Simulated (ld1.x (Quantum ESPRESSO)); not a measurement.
# Th (Z = 90) TM: all-electron and pseudo phase curves

```json
{
  "Element": "thorium (Th)",
  "Generator": "ld1.x (Quantum ESPRESSO) 7.5",
  "Type": "norm-conserving Troullier–Martins (Kleinman–Bylander form)",
  "Functional": "LDA (PZ)",
  "Relativity": "scalar-relativistic",
  "Frozen core": "[Rn]",
  "Valence charge": "4",
  "Reference configuration": "5f0 6d2 7s1 7p0 (charge +1)",
  "Partial waves": "7s (bound): rc 3.60 bohr; 7p (bound, empty): rc 3.20 bohr; 6d (bound): rc 4.05 bohr; 5f (bound, empty): rc 1.30 bohr",
  "Local potential": "the f channel",
  "Core correction": "none"
}
```

The phase is arctan(r·u′/u) with u = r·R(r), unwrapped; energies in Ry, scanned from -3 to 5 Ry. A pole is an energy at which the radial function vanishes at the test radius. The pseudo phase is shifted by a multiple of π to meet the all-electron one at the reference energy, and phase errors are pseudo minus all-electron; the curves can meet again beyond the range given. Levels narrower than the energy grid can be missing from the lists of poles.

```tsv
channel	radius (bohr)	reference energy (Ry)	poles, all-electron	poles, pseudo	unbroken range about the reference energy with phases within 0.05 rad	phase error 1 Ry above the reference energy (rad)
s	4.40	-0.71	-0.21, 3.05	-0.23, 1.38, 4.47	below 0.3	-0.055
p	4.40	-0.42	-2.16, 0.60, 4.16	-1.68, 0.57, 2.97	-1.6 to 1.2	-0.008
d	4.40	-0.65	-0.48, 1.96	-0.48, 1.95	below 3.3	+0.002
f	4.40	-0.74	-0.72, 1.20, 4.11	-0.72, 1.20, 4.11	the whole range	+0.001
```

Note: ghost states, extra bound levels that the all-electron valence spectrum of the same l lacks: s at -415.1 eV, p at -137.3 eV, s at -108.3 eV, d at -43.9 eV, p at -23.0 eV. A true bound ghost makes a file unfit for plane-wave use.

Phases in the d channel:

```csv
E (Ry),all-electron,pseudo
-3.00,1.426,1.426
-2.76,1.418,1.418
-2.52,1.409,1.409
-2.28,1.398,1.398
-2.04,1.384,1.384
-1.80,1.365,1.365
-1.56,1.339,1.339
-1.32,1.297,1.297
-1.08,1.210,1.211
-0.84,0.842,0.843
-0.60,-1.351,-1.351
-0.36,-1.663,-1.663
-0.12,-1.786,-1.786
0.12,-1.924,-1.923
0.36,-2.217,-2.215
0.60,-3.211,-3.206
0.84,-4.185,-4.185
1.08,-4.463,-4.464
1.32,-4.578,-4.579
1.56,-4.643,-4.644
1.80,-4.688,-4.689
2.04,-4.723,-4.725
2.28,-4.755,-4.758
2.52,-4.788,-4.793
2.76,-4.827,-4.835
3.00,-4.882,-4.897
3.24,-4.974,-5.012
3.48,-5.196,-5.348
3.72,-6.123,-6.733
3.96,-7.304,-7.465
4.20,-7.584,-7.644
4.44,-7.687,-7.721
4.68,-7.742,-7.766
4.92,-7.777,-7.797
```

Time and hardware: the calculation behind this needed 3 s of wall time on one thread (processor not recorded).
